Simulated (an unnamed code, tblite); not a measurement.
Removing and adding an electron: HfCp(NMe2)3 (C11H23HfN3). Total charge 0; singlet. Geometry: PBE-D4/def2-SVP. The unnamed code, gas phase; energy differences of separate SCF runs; the oxidised species was run as a doublet alone; the reduced species was run as a doublet alone.

```xyz
38

Hf   -0.245   -0.094   -0.140
C    -1.678   -1.683   -1.538
C    -1.716   -0.442   -2.239
C    -2.431    0.492   -1.434
C    -2.841   -0.173   -0.238
C    -2.378   -1.518   -0.303
H    -1.206   -2.612   -1.887
H    -1.274   -0.238   -3.222
H    -2.637    1.537   -1.699
H    -3.413    0.273    0.586
H    -2.534   -2.297    0.454
N    -0.409    1.604    1.045
C     0.579    1.772    2.103
C    -1.356    2.700    1.052
H     1.174    2.710    1.969
H     1.290    0.921    2.120
H     0.103    1.837    3.114
H    -2.112    2.593    0.251
H    -1.901    2.777    2.026
H    -0.849    3.685    0.898
N     1.320    0.357   -1.415
C     1.720   -0.561   -2.463
C     2.050    1.607   -1.474
H     1.547   -0.147   -3.489
H     1.163   -1.521   -2.395
H     2.807   -0.817   -2.400
H     1.735    2.283   -0.655
H     3.153    1.448   -1.383
H     1.886    2.148   -2.441
N     0.640   -1.475    1.130
C    -0.088   -1.929    2.298
C     1.923   -2.131    0.990
H    -0.334   -3.021    2.262
H    -1.047   -1.378    2.413
H     0.492   -1.762    3.240
H     2.467   -1.743    0.106
H     2.574   -1.963    1.885
H     1.828   -3.241    0.874
```

In the def2 sets Hf takes a core potential; there is no spin–orbit coupling. The xTB rows come from tblite. Single mean-field runs in def2-TZVP are fitted with def2-universal-jkfit. HOMO above LUMO, or a gap near zero within one spin, warns that the state may not be the lowest or that an electron is smeared out.

```csv
level,−HOMO (eV),vertical IE (eV),−LUMO (eV),vertical EA (eV),HOMO–LUMO gap (eV),IE − EA (eV),remarks
GFN1-xTB,9.48,11.75,7.50,4.96,1.98,6.78,–
GFN2-xTB,8.52,10.80,6.55,4.54,1.97,6.26,–
PBE-D4/def2-TZVP,4.48,6.62,1.01,-0.91,3.47,7.53,"HOMO above zero (-1 doublet), gap within one spin near zero (-1 doublet)"
PBE0-D4/def2-TZVP,5.63,7.00,0.15,-1.07,5.49,8.06,HOMO above zero (-1 doublet)
ωB97X-V/def2-TZVP,7.91,7.34,-1.92,-1.35,9.82,8.69,HOMO above zero (-1 doublet)
```

   A HOMO above zero means that the electron is unbound at that level or that self-interaction error raises the level; the energy of removing that electron tells which. Raw xTB energy differences between charge states are shifted by several eV; the methods need an empirical correction for them. Sets without diffuse functions give affinities that are too small. A negative affinity means that the extra electron isn't bound; its size then hangs on the basis.

Wall times with 38 atoms in the input: PBE-D4/def2-TZVP single point in the unnamed code (3 runs), 4.5 to 6 s each on one NVIDIA H100 GPU, with 2 threads; PBE0-D4/def2-TZVP single point in the unnamed code (3 runs), 5 to 7.5 s each on one NVIDIA H100 GPU, with 2 threads; wB97X-V/def2-TZVP single point in the unnamed code (3 runs), 6 to 20 s each on one NVIDIA H100 GPU, with 2 threads. They ran on 2 threads of AMD EPYC 7R13, plus one NVIDIA H100 GPU. The times give a sense of scale, and aren't a controlled comparison. The hosts and some GPUs were shared, and the unnamed code was a development build.
